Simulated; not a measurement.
Calculation: PBE-D3(BJ)/def2-SVP. Gas-phase values, no solvent.

Reference species: Al7N7H20 rod of 2 cages (neutral, multiplicity 1), a hydrogen-ended zinc-blende AlN [110] rod of face-fused cages.

```json
{
  "LUMO": "-0.92 eV",
  "HOMO": "-5.77 eV",
  "vertical ionisation energy (Delta-SCF)": "7.64 eV",
  "dipole_moment": "7.68 D"
}
```

After one change: the LUMO falls by 0.65 eV; the HOMO goes up by 0.39 eV; the vertical ionisation energy (Delta-SCF) decreases by 0.42 eV; the dipole moment goes up to 15.27 D.

Question: What was changed between the two runs? The new species is one of these.
A. Al15N15H36 rod of 6 cages
B. Al23N23H52 rod of 10 cages
C. Al19N19H44 rod of 8 cages
D. Al11N11H28 rod of 4 cages

Answer: D, Al11N11H28 rod of 4 cages
